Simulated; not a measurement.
Reactions of `CC(C)[NH][Ga]([Cl])[Cl]`.

Calculated with an electronic-structure code (gas phase, PBE0-D4/def2-TZVP geometries, no zero-point term in ΔE). CBS: MP2 limit from def2 TZ/QZ plus the TZ coupled-cluster correction, frozen cores. This one scheme is used for every species. Functionals use def2-TZVPP. Elements past krypton have def2 core potentials. For Ga, Hf, In outer-core shells are correlated without core-valence functions, which leaves a few kJ/mol of doubt a bond. Scalar relativity is left out up to krypton. Each species was taken in one conformer, which may not be the lowest.

```csv
reaction,r2SCAN-D4 (kcal/mol),CCSD(T)/CBS(def2) (kcal/mol)
`CC(C)[NH][Ga]([Cl])[Cl]` + H₂S → `[SH][Ga]([Cl])[Cl]` + `CC(C)N`,-11.2,-9.1
`CC(C)[NH][Ga]([Cl])[Cl]` + `[OH][Hf]([F])([Cl])[Cl]` → `[OH][Ga]([Cl])[Cl]` + `CC(C)[NH][Hf]([F])([Cl])[Cl]`,12.0,13.0
`CC(C)[NH][Ga]([Cl])[Cl]` + `CN[SiH2]Cl` → `CC(C)N(C)[SiH2]Cl` + `[NH2][Ga]([Cl])[Cl]`,-0.8,-0.9
`CC(C)[NH][Ga]([Cl])[Cl]` + CH₃NH₂ → `C[NH][Ga]([Cl])[Cl]` + `CC(C)N`,0.1,0.5
`CC(C)[NH][Ga]([Cl])[Cl]` + H₂O → `[OH][Ga]([Cl])[Cl]` + `CC(C)N`,-2.5,0.2
`CC(C)[NH][Ga]([Cl])[Cl]` + `[F][Al]([F])[Cl]` → `[Cl][Ga]([Cl])[Cl]` + `CC(C)[NH][Al]([F])[F]`,0.0,2.4
`CC(C)[NH][Ga]([Cl])[Cl]` + CH₃SH → `C[S][Ga]([Cl])[Cl]` + `CC(C)N`,-11.3,-9.5
`CC(C)[NH][Ga]([Cl])[Cl]` + `[NH2][InH][NH2]` → `C[CH](C)[In]([NH2])[NH2]` + `[NH2][Ga]([Cl])[Cl]`,-4.1,-6.2
```

Largest T1 diagnostic: 0.015, for `[NH2][InH][NH2]`.

Wall times of runs on species here (3 to 19 atoms): PBE0-D4/def2-TZVPP single point (20 runs), 0.2 to 16 s each on 2 to 4 threads, plus one NVIDIA H100 GPU for 5 of the runs; PBE0-D4/def2-TZVP vibrational analysis (17 runs), 0.8 s to 4.8 min each on 2 to 4 threads, plus one NVIDIA H100 GPU for 2 of the runs. They ran on various AMD EPYC, Arm Neoverse and Intel Xeon processors (where recorded). Some hosts and some GPUs were shared, and the program was a development build.
